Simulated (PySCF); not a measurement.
**Electron correlation in At⁺ (astatine, charge +1)**

[Xe] 4f14 5d10 6s2 6p4, high-spin 3P determinant. Calculation: PySCF 2.14, in aug-cc-pVTZ-DK3; scalar relativity by spin-free X2C-1e. Frozen: [Xe] 4f14 5d10; 6 electrons correlated.

```tsv
level	correlation energy (mhartree)
CCSD	-89.80
(T)	-2.20
CCSD(T)	-92.00
```

Diagnostics: T1 = 0.0061, D1 = 0.0164, largest double amplitude 0.027.

Q: Is a single reference adequate?

A: Yes, within this model without spin-orbit coupling: T1 lies below 0.03 and no double amplitude reaches 0.07.

Spin-orbit coupling is strong in this species, so the high-spin LS determinant is a model state.
